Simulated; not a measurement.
A made-up structure of CHF2Si (charge -1), singlet:

```
5
angstrom
F 1.5392 -1.0792 0.8131
C 0.3115 -0.3614 0.2398
F -0.8464 -1.3075 0.5537
Si 0.3504 1.3957 -0.6791
H -1.3547 1.3525 -0.9275
```

It is relaxed with PBE-D4/def2-SVPD and then PBE0-D4/def2-TZVPD. Atoms count as bonded within 1.22 times the sum of their covalent radii (H–H: 0.88 Å). The end point is not checked to be a true minimum.

Does its bonding change? (Judge from chemistry; the calculation decides.)

By the calculation: No: no bond forms or breaks.

Where it ends: The first stage lowers the energy by 0.92 eV in 6 steps. It ends as CHF₂Si ([F][C]([F])[SiH]), total charge -1:
F1  (1.375, -0.963, 0.726)
C2  (0.278, -0.323, 0.214)
F3  (-0.755, -1.168, 0.495)
Si4  (0.312, 1.246, -0.606)
H5  (-1.210, 1.209, -0.829)
(Å)

Labels in which every atom is bracketed show which atoms are joined, not bond orders.

For scale, one of the runs: PBE0-D4/def2-TZVPD relaxation, 169 basis functions, launched by `dft run in.yaml --threads 2 --pin off --events-out ev --progress --plain --max-ram 4352MiB`. The run took about 29 s on 2 CPU threads of an Arm Neoverse V1 (shared host).
